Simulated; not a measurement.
A nudged elastic band was laid between two geometries of BrH₃OSSi₂ (8 atoms, charge 0, multiplicity 1).

The calculation used an electronic-structure code, RKS B3LYP-D4/def2-SVP.

```json
{
  "movable images": "7",
  "climbing image": "yes",
  "spring": "5.0 eV/Å²",
  "optimiser": "quadratic models (default)",
  "start path": "through a guess of the saddle point",
  "force threshold": "0.03 eV/Å",
  "iteration limit": "60",
  "end points": "relaxed"
}
```

Initial state:

```xyz
8
Properties=species:S:1:pos:R:3
S -1.829 -0.478 1.646
Si -0.466 0.440 0.277
O 1.201 0.023 0.438
Si 0.870 -0.686 -1.082
Br 1.958 0.237 -2.797
H -2.051 0.649 2.365
H -0.698 1.906 0.242
H 1.107 -2.149 -1.144
```

Final state:

```xyz
8
Properties=species:S:1:pos:R:3
S -1.970 -0.934 1.229
Si -1.102 0.940 0.628
O 2.264 0.572 -0.233
Si 0.779 -0.167 -0.363
Br -0.068 0.064 -2.481
H -3.163 -0.450 1.660
H 2.294 1.531 -0.336
H 1.057 -1.613 -0.160
```

Problem. Which bonds break or form, and what moves?

Solution. Bonds broken: Si2–O3, Si2–H7. Bonds formed: O3–H7.

Problem. What energy profile does the band end with?

Solution. It converged. The highest image is number 2 of 0 to 8, 2.21 eV above the first end and 1.85 eV above the last; the last end lies 0.36 eV above the first. Neighbouring images differ by up to 1.7 eV, so the band resolves the path poorly. A vibrational analysis at the climbing image gives one clearly imaginary mode, 1376i cm⁻¹: a first-order saddle point. The orbitals stay closed-shell, which can raise the energy where a bond breaks towards radicals; this wasn't checked here.

```
image  path coordinate (Å)  energy (eV)  Si2–O3 (Å)  Si2–H7 (Å)  O3–H7 (Å)
    0                 0.00         0.00        1.73        1.48       2.68
    1                 0.91         0.54        1.81        1.45       2.25
    2                 1.82         2.21        2.29        1.60       1.44
    3                 2.51         0.94        2.61        2.25       0.98
    4                 3.21         0.61        3.02        2.86       0.97
    5                 3.91         0.47        3.30        3.31       0.97
    6                 4.61         0.41        3.37        3.44       0.97
    7                 5.30         0.38        3.43        3.52       0.97
    8                 6.00         0.36        3.49        3.58       0.97
```

Problem. What is the geometry of the highest image?

Solution. 
```xyz
8
Properties=species:S:1:pos:R:3
S -1.920 -0.694 1.463
Si -0.964 0.555 -0.004
O 1.305 0.585 0.273
Si 0.889 -0.472 -0.923
Br 1.546 0.020 -2.996
H -2.198 0.307 2.335
H 0.225 1.529 0.428
H 1.209 -1.886 -0.632
```

The band took 23 iterations and about 14 core-minutes.

The run took 7.3 min on 2 threads of Intel(R) Xeon(R) Platinum 8488C (Sapphire Rapids), on a shared host, peak memory 0.32 GiB.
